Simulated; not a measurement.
H3BN, SMILES `[BH-]N` (charge -1, multiplicity 3).

Cartesian coordinates (Å):
SMILES: [BH-]N
```xyz
5

B      0.8553    -0.2720     0.3748
N     -0.5882    -0.0227     0.2329
H      1.7732    -0.0627    -0.3956
H     -0.9212     0.9360     0.2177
H     -1.1191    -0.5786    -0.4298
```
Charge -1, spin multiplicity 3.

Q: Give the CASSCF energy and the corrected energy for frozen-core SC-NEVPT2@CASSCF(2e,2o)/aug-cc-pVTZ // PBE0-D3(BJ)/def2-TZVPD.

A: 
The CASSCF energy is -80.8160 Ha and the corrected energy comes out as -81.1211 Ha.
